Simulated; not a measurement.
Abridged output of a molecular run:

```
Functional definition: HF
889 factors; integrals over basis functions are off by at most 1.2e-3 eV
mean field evaluation 1: about -4302.4566 eV, gradient 3.2e1 eV
mean field evaluation 2: about -4302.4596 eV, gradient 3.2e1 eV
mean field evaluation 4: about -4305.1964 eV, gradient 3.7e0 eV
mean field evaluation 8: about -4305.2373 eV, gradient 1.3e-4 eV
mean field -4305.23729179 eV, -158.2145522787 hartree, gradient 2.1e-6 eV, S^2 0.000000; 0 other end points of the search recorded, 0 dependent functions left out
4 core orbitals not correlated: weight in the atoms' cores, before any rotation towards them, 1.000 or more for the frozen orbitals, at most 0.000 for the correlated occupied ones
reference -4305.23729179 eV, -158.2145522787 hartree; 11, 11 occupied and 71, 71 virtual orbitals, 889 factors
second order -14.47986208 eV of doubles, -0.00000000 eV of singles
cycle   1  -15.12573302 eV  change   -6.5e-1 eV  update   8.7e-2
cycle   2  -15.53725175 eV  change   -4.1e-1 eV  update   2.6e-2
cycle   3  -15.62493236 eV  change   -8.8e-2 eV  update   1.4e-2
cycle   4  -15.61872403 eV  change    6.2e-3 eV  update   4.6e-3
cycle   5  -15.61963355 eV  change   -9.1e-4 eV  update   2.0e-3
cycle   6  -15.61910008 eV  change    5.3e-4 eV  update   5.8e-4
cycle   7  -15.61891400 eV  change    1.9e-4 eV  update   1.7e-4
cycle   8  -15.61892831 eV  change   -1.4e-5 eV  update   5.0e-5
cycle   9  -15.61892458 eV  change    3.7e-6 eV  update   1.4e-5
perturbative correction -0.50827306 eV, -0.0186786905 hartree
Total energy: -4321.36448944 eV, -158.8072158608 hartree
```

Its atoms:

Cartesian coordinates in Å:
```
C -0.986 -0.234 0.781
C -0.140 0.432 -0.274
B 0.823 -0.340 -1.234
N 1.320 0.319 -0.174
H -1.008 0.341 1.714
H -2.018 -0.331 0.433
H -0.615 -1.236 1.012
H -0.500 1.423 -0.558
H 1.101 -1.024 -2.160
H 2.023 0.649 0.461
```

**Question.** Which basis set was used?
A. def2-QZVPP
B. def2-SVP
C. cc-pV(T+d)Z
D. def2-TZVPP

**Answer.** B. It gives 86 functions.

**Question.** Write the keys of the input that set method, charge and spin (a neutral closed shell needs none for the last two).

**Answer.** 
```yaml
correlation: {method: ccsd_t}
```

Wall times of runs on this molecule (10 atoms): CCSD(T)/def2-SVP single point, 3.1 s; CCSD(T)/def2-TZVPP single point, 71 s. They ran on 2 threads of Arm Neoverse V1. The hosts were shared, and the program was a development build.
